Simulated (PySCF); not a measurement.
## Electron correlation in Th⁺ (thorium, charge +1)

[Rn] 6d1 7s2, 2D determinant. Calculation: PySCF 2.14, in cc-pVDZ-X2C; scalar relativity by spin-free X2C-1e. Frozen: [Xe] 4f14 5d10; 11 electrons correlated.

MP2 pair energies summed by pair of shells (mhartree):

| pair | energy | share (%) |
| --- | --- | --- |
| 6p-6p | -92.58 | 41.5 |
| 6p-7s | -40.49 | 18.2 |
| 6s-6p | -26.15 | 11.7 |
| 6p-6d | -25.40 | 11.4 |
| 7s-7s | -15.86 | 7.1 |
| 6d-7s | -13.74 | 6.2 |
| 6s-6s | -4.36 | 2.0 |
| 6s-6d | -2.33 | 1.0 |
| 6s-7s | -2.16 | 1.0 |

Total MP2 correlation energy: -223.06 mhartree.

Same-spin part -60.14 and opposite-spin part -162.92 mhartree; SCS-MP2 scales them by 1/3 and 6/5 to -215.55 mhartree.
